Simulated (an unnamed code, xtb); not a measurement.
C3H10Ge2: which of two isomers lies lower

Structure I: `C=C[CH2][GeH2][GeH3]`, a singlet. Structure II: `C1[CH2][GeH2][GeH2][CH2]1`, a singlet. Both are isolated molecules in the gas phase, relaxed with B3LYP/def2-SVP; the shapes shown needn't be the lowest conformers.

I (Å):

```yaml
atoms:
  - { symbol: C, position_ang: [-2.1257, 0.9652, -0.6112] }
  - { symbol: C, position_ang: [-1.6189, -0.2227, -0.2582] }
  - { symbol: C, position_ang: [-1.6494, -0.8129, 1.1155] }
  - { symbol: Ge, position_ang: [0.1497, -0.8580, 1.9845] }
  - { symbol: Ge, position_ang: [1.0818, 1.3864, 2.2732] }
  - { symbol: H, position_ang: [-2.6441, 1.6065, 0.1101] }
  - { symbol: H, position_ang: [-2.0435, 1.3378, -1.6356] }
  - { symbol: H, position_ang: [-1.1115, -0.8226, -1.0257] }
  - { symbol: H, position_ang: [-2.3249, -0.2518, 1.7806] }
  - { symbol: H, position_ang: [-1.9940, -1.8608, 1.0916] }
  - { symbol: H, position_ang: [1.1047, -1.7117, 1.1143] }
  - { symbol: H, position_ang: [0.0145, -1.5567, 3.3606] }
  - { symbol: H, position_ang: [0.0441, 2.3221, 2.9335] }
  - { symbol: H, position_ang: [2.3276, 1.3347, 3.1857] }
  - { symbol: H, position_ang: [1.4999, 2.0029, 0.9219] }
```

II (Å):

```xyz
15

C    -1.2337   -0.1677   -0.8451
C    -0.4412   -1.4168   -1.2803
C    -1.3008    0.0181    0.6843
Ge    1.3584   -1.4105   -0.4057
Ge    0.5452   -0.0538    1.4526
H    -0.7747    0.7298   -1.2997
H    -2.2583   -0.2168   -1.2575
H    -0.3474   -1.4685   -2.3762
H    -0.9624   -2.3342   -0.9568
H     1.8480   -2.8360   -0.0702
H     2.4170   -0.7237   -1.2984
H     0.5678   -0.7010    2.8544
H     1.1706    1.3564    1.5514
H    -1.8824   -0.7988    1.1451
H    -1.8027    0.9614    0.9503
```

Problem. Estimate E(II) − E(I) at the level CCSD(T)/def2-SVP + ΔMP2/def2-TZVPP.

Solution. Calculated at CCSD(T)/def2-SVP + ΔMP2/def2-TZVPP: E(II) − E(I) = −19.6 kcal/mol, so structure II lies lower.

The same difference at several levels:

| level | geometry | E(II) − E(I) (kcal/mol) | departure from the last row (kcal/mol) | job, with rough time for the two |
| --- | --- | --- | --- | --- |
| B3LYP/def2-SVP | B3LYP/def2-SVP | −16.3 | +3.3 | optimisation, 79 s |
| HF/def2-SVP | B3LYP/def2-SVP | −14.1 | +5.5 | part of the CCSD(T) run |
| MP2/def2-SVP | B3LYP/def2-SVP | −21.3 | −1.7 | part of the CCSD(T) run |
| CCSD(T)/def2-SVP | B3LYP/def2-SVP | −18.1 | +1.5 | single point |
| CCSD(T)/def2-SVP + ΔMP2/def2-TZVPP | B3LYP/def2-SVP | −19.6 |  | single point, 2.2 min |

As drawn, II has 1 C–C, 1 C–Ge, 1 C–H in place of 1 C=C, 1 Ge–H. Structure I has no ring, II a 5-membered ring.

The levels shown agree on the order. The largest departure from CCSD(T)/def2-SVP + ΔMP2/def2-TZVPP is that of HF/def2-SVP, 5.5 kcal/mol. Levels run at GFN2-xTB geometries aren't shown. The last row adds to CCSD(T) the change of the MP2 difference between the two basis sets, here −1.5 kcal/mol.

With thermal terms from frequencies at re-optimised GFN2-xTB minima (ideal gas, soft modes damped towards free rotors, one conformer each, 298.15 K, 1 atm): on the last row, ΔE + ΔZPE = −15.6, ΔH = −16.8, ΔG = −13.5 kcal/mol.

The correlated steps freeze 21 core orbitals; the filled d shell of Ge is correlated, in a basis made for valence electrons. Programs: unnamed code, xtb 6.7.1; the last row on 4 threads of Arm Neoverse V1 on a shared host.

Wall-clock times with 15 atoms in the input: unnamed code (10 runs), 0.34 to 58 s each. They ran on 4 threads of Arm Neoverse V1. The times give a sense of scale. The machines were shared, so the times are rough. The unnamed code was a development build.
